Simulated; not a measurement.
`CC[AsH]OC` and `CO[AsH2]` differ in one atom or group.

PBE0-D4/def2-TZVP geometries, multiplicity 1. Each molecule was computed in one conformer, which needn't be the lowest.

Scalar relativity is left out up to krypton.

```tsv
property	`CC[AsH]OC`
size of the dipole moment (PBE/def2-TZVPP) / D	0.41
size of the dipole moment (ωB97M-V/def2-TZVPP) / D	0.52
LUMO energy (B3LYP/def2-TZVPP) / eV	-0.24
zero-point energy (PBE0-D4/def2-TZVP) / kJ/mol	303.6
HOMO energy (B3LYP/def2-TZVPP) / eV	-6.63
HOMO–LUMO gap (ωB97M-V/def2-TZVPP) / eV	10.92
```

(1) Give the same properties after the change, and the shifts. (Best estimate.)

Results:

(1) Computed: 
```tsv
property	`CO[AsH2]`	shift
size of the dipole moment (PBE/def2-TZVPP) / D	1.25	0.84
size of the dipole moment (ωB97M-V/def2-TZVPP) / D	1.35	0.83
LUMO energy (B3LYP/def2-TZVPP) / eV	-0.60	-0.36
zero-point energy (PBE0-D4/def2-TZVP) / kJ/mol	151.5	-152.1
HOMO energy (B3LYP/def2-TZVPP) / eV	-7.61	-0.98
HOMO–LUMO gap (ωB97M-V/def2-TZVPP) / eV	11.59	0.67
```

With PBE0 the HOMO falls by 0.98 eV and the LUMO falls by 0.36 eV, so the gap widens by about 0.62 eV. PBE moves the HOMO by -0.89 eV and ωB97M-V by -0.98 eV. The zero-point energy changes by -152.1 kJ/mol with -18 modes. Dipoles are sizes alone; their direction can turn.

Positive LUMOs are unbound, so they and the gaps depend on the basis.

B3LYP here is the variant with VWN-RPA as its local correlation; programs differ in this.

Wall times of runs on species here (8 to 14 atoms): wB97M-V/def2-TZVPP single point (2 runs), 8 to 12 s each on 2 threads, plus one NVIDIA H100 GPU for one of the runs; PBE0-D4/def2-TZVP vibrational analysis (2 runs), 78 s to 1.8 min each on 2 threads, plus one NVIDIA H100 GPU for one of the runs. The processor wasn't recorded. Some GPUs were shared, and the program was a development build.
